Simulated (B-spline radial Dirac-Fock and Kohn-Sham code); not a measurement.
**Core and valence levels of Am⁹¹⁺**

System: the Am⁹¹⁺ ion in the configuration [He] 2s2; nuclear rms radius 5.9048 fm (A = 243).

These are calculated numbers from a radial B-spline solver; the model is relaxed Dirac-Fock hole states (ΔSCF) with Breit and QED corrections and a finite nucleus. No correlation. Energies are counted from the vacuum level.

All terms are in eV, carry their sign (relaxation lowers the binding energy) and add up to the binding energy; ⟨r⟩ is the mean radius of the orbital in the initial state.

| subshell | −ε (Koopmans) | relaxation | Breit | QED | binding energy | ⟨r⟩ (bohr) |
| --- | --- | --- | --- | --- | --- | --- |
| K (1s) | 139113.5 | -7.54 | -405.24 | -291.77 | 138408.9 | 0.013 |
| L1 (2s) | 35162.8 | -0.46 | -48.12 | -53.56 | 35060.7 | 0.052 |

For the deepest level, K (1s), the Breit terms make up -0.293 % of the binding energy, QED -0.211 % and orbital relaxation -0.005 %.

Going to the tabulated ground configuration of the next ion removes an electron from L1 (2s), computed at 35060.7 eV. NIST lists 35100 ± 300 eV as the ionisation energy of this species (theoretical), +39.33 eV from the computed value, within the stated uncertainty.
